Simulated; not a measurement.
Values are calculated unless marked as measured or tabulated.
Question: These are the eigenvalues of the occupied orbitals of an atom or ion with whole-number occupations (hartree). Code: a radial shooting solver on a logarithmic mesh with Libxc functionals. Model: scalar-relativistic Kohn-Sham, PBE, spin-unpolarised, spherical densities, finite nucleus; Fermi nuclear charge, rms radius of each element as measured or else 0.836 A^(1/3) + 0.57 fm.

| orbital | eigenvalue |
|---|---|
| 1s | -3827.342 |
| 2s | -704.2824 |
| 2p | -593.9118 |
| 3s | -175.4191 |
| 3p | -144.3930 |
| 3d | -115.5420 |
| 4s | -43.73618 |
| 4p | -33.57680 |
| 4d | -22.70066 |
| 4f | -10.94296 |
| 5s | -9.75490 |
| 5p | -6.68893 |
| 5d | -3.30826 |
| 6s | -1.87293 |
| 6p | -1.14436 |
| 5f | -0.42556 |

Which element is it, and in what charge state? The configuration may be excited.

Answer: Z = 88, radium, charge +2: Ra2+ in [Xe] 4f14 5d8 6s2 6p6 5f2. The list shows which subshells hold electrons but not how many an open one holds; the 1s level, -3827.3 hartree, gives Z - s = 87.5 by -(Z - s)^2/2, which with screening and relativity narrows Z to a few neighbours, and the depths of the outer levels then fix element, charge and occupations together.

Cost: the calculation behind this took 0.17 s (wall time) on one thread of Arm Neoverse V2. The host was shared, so the time is rough.
